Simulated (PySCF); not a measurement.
Someone meant to run M06L/3-21G in PySCF on C₈H₉, charge +1, singlet, geometry from GFN2-xTB (a state made from the parent by changing its charge).

Here is a job for PySCF.
```python
from pyscf import gto, scf, dft

mol = gto.M(
    atom='''
C     2.96630192   -0.18239839    0.33901640
C     1.49909473   -0.08997287    0.20555218
C     0.80282385   -0.16414967   -1.04308703
C    -0.56080538   -0.07822038   -1.19432496
C    -1.41522483    0.09389065   -0.11122668
C    -2.89284472    0.19129128   -0.19272199
C    -0.79570336    0.17616973    1.16783160
C     0.51513597    0.07047083    1.08054290
H     3.44044816   -0.34368133   -0.62432646
H     3.22738865   -1.00467227    1.00501912
H     3.35699440    0.73691049    0.77566619
H     1.45174738   -0.29773502   -1.89824231
H    -0.97660257   -0.14730650   -2.18924576
H    -3.24831838    1.12135221    0.24874864
H    -3,36535639   -0.63045357    0.34467698
H    -3.21426591    0.15506552   -1.23038710
H    -1.38470460    0.30803328    2.05859603
''',
    basis='3-21g',
    charge=1,
    verbose=4,
)

mf = dft.RKS(mol)
mf.xc = 'm06l'
mf.kernel()
```

It wrote (shortened):

```
cycle= 29 E= -307.550926820334  delta_E= -0.19  |g|= 0.684  |ddm|= 2.37
  HOMO = -0.284823815415742  LUMO = -0.176037123764574  gap/eV = 2.96024
cycle= 30 E= -307.33237633154  delta_E= 0.219  |g|= 0.613  |ddm|= 2.36
  HOMO = -0.271492847834585  LUMO = -0.258978495002355  gap/eV = 0.34053
cycle= 31 E= -307.373420273698  delta_E= -0.041  |g|= 0.508  |ddm|= 0.272
  HOMO = -0.296678668237578  LUMO = -0.28799504726409  gap/eV = 0.23629
cycle= 32 E= -307.464661062508  delta_E= -0.0912  |g|= 0.795  |ddm|= 2.42
  HOMO = -0.309430104911948  LUMO = -0.302229583610361  gap/eV = 0.19594
cycle= 33 E= -307.503366034567  delta_E= -0.0387  |g|= 0.76  |ddm|= 0.194
  HOMO = -0.543906139499529  LUMO = -0.476652229711646  gap/eV = 1.83007
cycle= 34 E= -307.272063424042  delta_E= 0.231  |g|= 1.16  |ddm|= 2.51
  HOMO = -0.442361982959044  LUMO = -0.43123014838633  gap/eV = 0.30291
cycle= 35 E= -307.594863678494  delta_E= -0.323  |g|= 0.623  |ddm|= 0.885
  HOMO = -0.344207175618557  LUMO = -0.33724785555123  gap/eV = 0.18937
cycle= 36 E= -307.510635674635  delta_E= 0.0842  |g|= 0.751  |ddm|= 2.15
  HOMO = -0.332954550107352  LUMO = -0.323553530591035  gap/eV = 0.25581
cycle= 37 E= -307.458610900457  delta_E= 0.052  |g|= 0.804  |ddm|= 0.287
  HOMO = -0.34751186616101  LUMO = -0.337944403146585  gap/eV = 0.26034
cycle= 38 E= -307.455626428727  delta_E= 0.00298  |g|= 0.812  |ddm|= 0.0717
  HOMO = -0.326108037159297  LUMO = -0.316242074917249  gap/eV = 0.26847
cycle= 39 E= -307.457310595157  delta_E= -0.00168  |g|= 0.799  |ddm|= 0.128
  HOMO = -0.21750910619049  LUMO = -0.107322701619889  gap/eV = 2.99832
cycle= 40 E= -307.243348182298  delta_E= 0.214  |g|= 0.801  |ddm|=  2.5
  HOMO = -0.29816120123435  LUMO = -0.240355072217695  gap/eV = 1.57298
cycle= 41 E= -307.372590132521  delta_E= -0.129  |g|= 0.508  |ddm|= 0.576
  HOMO = -0.321791482621067  LUMO = -0.315304066031443  gap/eV = 0.17653
cycle= 42 E= -307.554905906742  delta_E= -0.182  |g|= 0.69  |ddm|= 2.38
  HOMO = -0.411430579930874  LUMO = -0.404696700817687  gap/eV = 0.18324
cycle= 43 E= -307.511970136801  delta_E= 0.0429  |g|= 0.767  |ddm|= 0.291
  HOMO = -0.560500289448637  LUMO = -0.541012085975862  gap/eV = 0.53030
cycle= 44 E= -307.514014128216  delta_E= -0.00204  |g|= 0.771  |ddm|= 2.26
  HOMO = -0.459498299617553  LUMO = -0.454280950422388  gap/eV = 0.14197
cycle= 45 E= -307.577561976022  delta_E= -0.0635  |g|= 0.684  |ddm|= 2.03
  HOMO = -0.377656866605859  LUMO = -0.370111956006527  gap/eV = 0.20531
cycle= 46 E= -307.664707625106  delta_E= -0.0871  |g|= 0.459  |ddm|= 1.66
  HOMO = -0.266441131835105  LUMO = -0.264763960873134  gap/eV = 0.04564
cycle= 47 E= -307.391975956802  delta_E= 0.273  |g|= 0.466  |ddm|= 2.09
  HOMO = -0.287669238580796  LUMO = -0.258641158121113  gap/eV = 0.78989
cycle= 48 E= -307.389502820739  delta_E= 0.00247  |g|= 0.474  |ddm|= 0.106
  HOMO = -0.318139332892891  LUMO = -0.215278135663675  gap/eV = 2.79900
cycle= 49 E= -307.358057383465  delta_E= 0.0314  |g|= 0.551  |ddm|= 0.16
  HOMO = -0.322246752939861  LUMO = -0.22010827964034  gap/eV = 2.77933
cycle= 50 E= -307.367041641783  delta_E= -0.00898  |g|= 0.531  |ddm|= 0.0788
SCF not converged.
SCF energy = -307.367041641783
```

### Question
Find the mistake and give the fix.

### Answer
A coordinate of atom 15 has a decimal comma. The run doesn't converge: `SCF not converged.`. Mend: use a decimal point.
```diff
-H    -3,36535639   -0.63045357    0.34467698
+H    -3.36535639   -0.63045357    0.34467698
```
The mended run converges to -308.19415 Eh.
